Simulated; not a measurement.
Species: Bk3+. Configuration: [Rn] 5f8.

All-electron calculation, Dirac Kohn-Sham, B86b exchange with PBE correlation, spin-unpolarised, spherical densities, finite nucleus; open shells fill j = l - 1/2 first; Fermi nuclear charge, rms radius 5.82 fm (estimated from 0.836 A^(1/3) + 0.57 fm). Program: a radial shooting solver on a logarithmic mesh with Libxc functionals.

Energy parts (Ry):
| part | energy |
|---|---|
| total | -64399.1659 |
| kinetic | 81202.4300 |
| electron-nucleus | -168190.0062 |
| Hartree | 23648.0316 |
| exchange-correlation | -1059.6213 |

Orbitals (lengths in bohr, moments of r in powers of bohr; r(90%) holds 90 % of the orbital's charge):
| orbital | occ. | eigenvalue (Ry) | r(90%) | <r> |
|---|---|---|---|---|
| 1s1/2 | 2 | -9682.467 | 0.0235 | 0.01260 |
| 2s1/2 | 2 | -1847.332 | 0.0827 | 0.05203 |
| 2p1/2 | 2 | -1787.078 | 0.0712 | 0.04176 |
| 2p3/2 | 4 | -1419.822 | 0.0857 | 0.05270 |
| 3s1/2 | 2 | -475.6839 | 0.201 | 0.1358 |
| 3p1/2 | 2 | -447.6422 | 0.193 | 0.1271 |
| 3p3/2 | 4 | -361.8518 | 0.220 | 0.1466 |
| 3d3/2 | 4 | -317.3658 | 0.196 | 0.1260 |
| 3d5/2 | 6 | -300.5081 | 0.203 | 0.1317 |
| 4s1/2 | 2 | -126.3803 | 0.421 | 0.2936 |
| 4p1/2 | 2 | -113.4218 | 0.422 | 0.2909 |
| 4p3/2 | 4 | -90.46302 | 0.474 | 0.3287 |
| 4d3/2 | 4 | -69.85990 | 0.478 | 0.3234 |
| 4d5/2 | 6 | -65.71847 | 0.494 | 0.3344 |
| 4f5/2 | 6 | -38.58619 | 0.491 | 0.3189 |
| 4f7/2 | 8 | -37.45947 | 0.499 | 0.3243 |
| 5s1/2 | 2 | -30.25223 | 0.849 | 0.6020 |
| 5p1/2 | 2 | -25.00022 | 0.884 | 0.6219 |
| 5p3/2 | 4 | -19.22798 | 0.997 | 0.7019 |
| 5d3/2 | 4 | -11.50706 | 1.12 | 0.7731 |
| 5d5/2 | 6 | -10.64588 | 1.16 | 0.8007 |
| 5f5/2 | 6 | -2.36335 | 1.83 | 1.151 |
| 5f7/2 | 2 | -2.24816 | 1.89 | 1.183 |
| 6s1/2 | 2 | -5.99874 | 1.87 | 1.318 |
| 6p1/2 | 2 | -4.42885 | 2.09 | 1.459 |
| 6p3/2 | 4 | -3.47718 | 2.43 | 1.693 |
| 6d3/2 | 0 | -1.74686 | 3.45 | 2.330 |
| 6d5/2 | 0 | -1.67156 | 3.58 | 2.424 |
| 7s1/2 | 0 | -1.72500 | 4.30 | 3.052 |
| 7p1/2 | 0 | -1.35280 | 4.95 | 3.504 |
| 7p3/2 | 0 | -1.18830 | 5.52 | 3.919 |

The highest occupied level is 5f7/2 at -30.588 eV. For comparison, the ionisation energy in NIST's Atomic Spectra Database is 36.0 eV (semi-empirical). In exact Kohn-Sham theory the highest level is minus the ionisation energy, but local and semilocal functionals leave it too shallow, through self-interaction and a potential that decays too fast; potentials with the right tail come closer.

Beside tabulated values, note that spin-unpolarised runs miss the spin-polarisation part of the exchange energy of open shells.

Cost: the run behind this needed 0.21 s (wall time) on one thread of Arm Neoverse V2. The host was shared with other jobs, which can slow a run.
